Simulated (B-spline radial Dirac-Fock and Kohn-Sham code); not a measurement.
# X-ray scattering factor of Bh⁹³⁺

System: Bh⁹³⁺ in the configuration [Ne] 3s2 3p2 (predicted ground configuration).

Input of the calculation (task.json; shells as n, l, electrons):

```json
{"items": [{
  "Z": 107,
  "q": 93,
  "cfg": [[1, 0, 2], [2, 0, 2], [2, 1, 6], [3, 0, 2], [3, 1, 2]],
  "A": 270,
  "rrms": 5.9733,
  "do": ["scatter"],
  "s": [0.0, 0.04, 0.06, 0.07, 0.09, 0.11, 0.14, 0.18, 0.22, 0.28, 0.35, 0.44, 0.56, 0.7, 0.89, 1.12, 1.41, 1.78, 2.24, 2.82, 3.55, 4.48, 5.64],
  "pz": [0, 0.1, 0.2, 0.3, 0.4, 0.5, 0.6, 0.8, 1.0, 1.2, 1.4, 1.6, 1.8, 2.0, 2.5, 3.0, 4.0, 5.0, 7.0, 10.0, 15.0, 20.0, 30.0, 40.0, 60.0, 100.0],
  "hv_scatter": [1000, 2000, 5000, 8047.8, 20000, 100000, 500000, 1000000]
}]}
```

Command: `python xray_run.py task.json out`

The computed values come from a B-spline atomic structure program: Dirac-Fock orbitals of the configuration average with a finite nucleus. f₀ is the Fourier transform of the spherical electron density, S the Waller-Hartree incoherent function, and s = sin θ/λ.

```
s (Å⁻¹)      f₀      S
      0  14.000  0.000
   0.04  13.999  0.001
   0.06  13.998  0.003
   0.07  13.997  0.004
   0.09  13.995  0.006
   0.11  13.993  0.009
   0.14  13.989  0.015
   0.18  13.982  0.024
   0.22  13.973  0.036
   0.28  13.956  0.059
   0.35  13.932  0.092
   0.44  13.893  0.144
   0.56  13.827  0.231
    0.7  13.731  0.357
   0.89  13.570  0.566
   1.12  13.332  0.870
   1.41  12.970  1.316
   1.78  12.430  1.951
   2.24  11.674  2.782
   2.82  10.666  3.792
   3.55   9.437  4.903
   4.48   8.087  6.038
   5.64   6.805  7.152
```

f₀ starts at the number of electrons, 14, and has fallen to half at s ≈ 5.46 Å⁻¹. The sum of ⟨r²⟩ over the electrons is 0.07589 bohr².
